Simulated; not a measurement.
Reactions of Cl₂FHNNb (`[NH]=[Nb]([F])([Cl])[Cl]`).

Gas-phase electronic energies from the program, PBE0-D4/def2-TZVP geometries. CCSD(T)/CBS is the MP2 limit (def2-TZVPP, def2-QZVPP) plus CCSD(T) − MP2 in def2-TZVPP, frozen cores. This one scheme is used for every species. Elements past krypton have def2 core potentials. For Nb outer-core shells are correlated without core-valence functions, which leaves a few kJ/mol of doubt a bond. One conformer a species, not always the lowest.

Order these by ΔE at CCSD(T)/CBS, lowest first. (Estimate.)
A. `[NH]=[Nb]([F])([Cl])[Cl]` + CH₄ → `[CH3][Nb](=[NH])([F])[Cl]` + HCl
B. `[NH]=[Nb]([F])([Cl])[Cl]` + NH₃ → `[NH]=[Nb]([NH2])([Cl])[Cl]` + H–F
C. `[NH]=[Nb]([F])([Cl])[Cl]` + HCl → `[NH]=[Nb]([Cl])([Cl])[Cl]` + H–F

C (-3.7 kJ/mol), B (+53.0 kJ/mol), A (+170.0 kJ/mol).

Largest T1 diagnostic: 0.020, for `[CH3][Nb](=[NH])([F])[Cl]`.

Wall times of runs on species here: CCSD(T)/def2-TZVPP single point (8 runs), 0.25 s to 8.3 min each. They ran on 2 to 4 threads of various AMD EPYC, Arm Neoverse and Intel Xeon processors (where recorded). Some shared hosts; development build.
